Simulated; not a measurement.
The same heterolysis along the group F, Cl, Br, I.

Calculated with an electronic-structure code (gas phase, PBE0-D4/def2-TZVP geometries, no zero-point term in ΔE). CCSD(T)/CBS is the MP2 limit (def2-TZVPP, def2-QZVPP) plus CCSD(T) − MP2 in def2-TZVPP, frozen cores. This one scheme is used for every species, atoms too. Functionals use def2-TZVPP. Anions take the def2 sets with diffuse functions and neutrals don't, so finite-basis rows favour the anion. Elements past krypton have def2 core potentials. Bonds to Br, I are less sure, by a few kJ/mol each and by 10 to 20 or more in all where they break to atoms, as the def2 sets lack core-valence functions. Scalar relativity is left out up to krypton.

```csv
reaction,CCSD(T)/CBS(def2) (kJ/mol)
`CC(C)F` → `C[CH+]C` + F⁻,?
`CC(C)Cl` → `C[CH+]C` + Cl⁻,744
`CC(C)Br` → `C[CH+]C` + Br⁻,709
`CC(C)I` → `C[CH+]C` + I⁻,681
```

(1) Fill in the missing values. (An estimate is asked.)

Largest T1 diagnostic: 0.023, for F⁻.

Results:

(1) The program gave: `CC(C)F` → `C[CH+]C` + F⁻: +891.6 kJ/mol.

Wall-clock times of runs on species here (10 to 11 atoms): PBE0-D4/def2-TZVPP single point (5 runs), 1.9 to 4.1 s each; CCSD(T)/def2-TZVPP single point (5 runs), 26 s to 6.8 min each. They ran on 2 to 4 threads of Arm Neoverse V1 or Arm Neoverse V2 (where recorded). Some hosts were shared, and the program was a development build.
